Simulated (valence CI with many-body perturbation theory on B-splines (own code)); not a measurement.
**Sensitivity of CI+MBPT for Md30+**

Computed by relativistic CI+MBPT: three valence electrons over a frozen Dirac-Fock core [Xe] 4f14, a basis of 6 s, 6 p, 5 d, 5 f, 1 g functions for each j, with the one-electron correlation potential Σ1, the two-electron term Σ2, the three-electron term Σ3, Breit, model QED; selected CI, second order for the rest, scaled by the run's own slope (own B-spline code, finite nucleus).

No measured spectrum was set against this ion. As an estimate, large intervals hold to a few tenths of a per cent, small ones and those within an open d or f shell to about a per cent. Only levels of the ground parity were solved; by the run's estimate the other parity begins above the list, which can be wrong where configurations are misplaced.

The reference run has the lowest level (5d3/2^3) J=3/2 and an ionisation energy of 921.704 eV. Its largest variational space holds 2313 state functions.

Levels are named by their leading jj configuration (3d3/2^4 stands for four electrons in 3d with j = 3/2), which in mixed levels can hold well under half, so a name can repeat and another be missing. Letters in brackets count levels of one name in rising energy.

| Level | Reference (cm⁻¹) | Shift (cm⁻¹) |
| --- | --- | --- |
| (5d3/2^2 5d5/2) J=5/2 [a] | 147636 | -1556 |
| (5d3/2^2 5d5/2) J=3/2 | 159498 | -1538 |
| (5d3/2^2 5d5/2) J=7/2 | 170640 | -1583 |
| (5d3/2^2 5d5/2) J=9/2 | 171237 | -1564 |
| (5d3/2^2 5d5/2) J=1/2 | 171237 | -1551 |
| (5d3/2^2 5d5/2) J=5/2 [b] | 220030 | -1611 |
| (5d3/2 5d5/2^2) J=7/2 [a] | 315107 | -3095 |
| (5d3/2 5d5/2^2) J=9/2 | 326247 | -3126 |
| (5d3/2 5d5/2^2) J=3/2 [a] | 334656 | -3104 |
| (5d3/2 5d5/2^2) J=1/2 | 340925 | -3113 |
| (5d3/2 5d5/2^2) J=5/2 [a] | 342764 | -3076 |
| (5d3/2 5d5/2^2) J=11/2 | 347021 | -3130 |

The ionisation energy moves by -2.483 eV.

Which of these changes was made?
A. core polarisation of operators on → off
B. screening of Σ1 on → off
C. Davidson tolerance 2e-05 → 0.03
D. scale of Σ1 1 → 0

D. scale of Σ1 1 → 0.

Run times: 5 timed runs behind this took 31 to 36 s of wall time each (median 35 s), on one thread of Intel Xeon 6975P-C (Granite Rapids). The hosts were shared, so the times are rough.
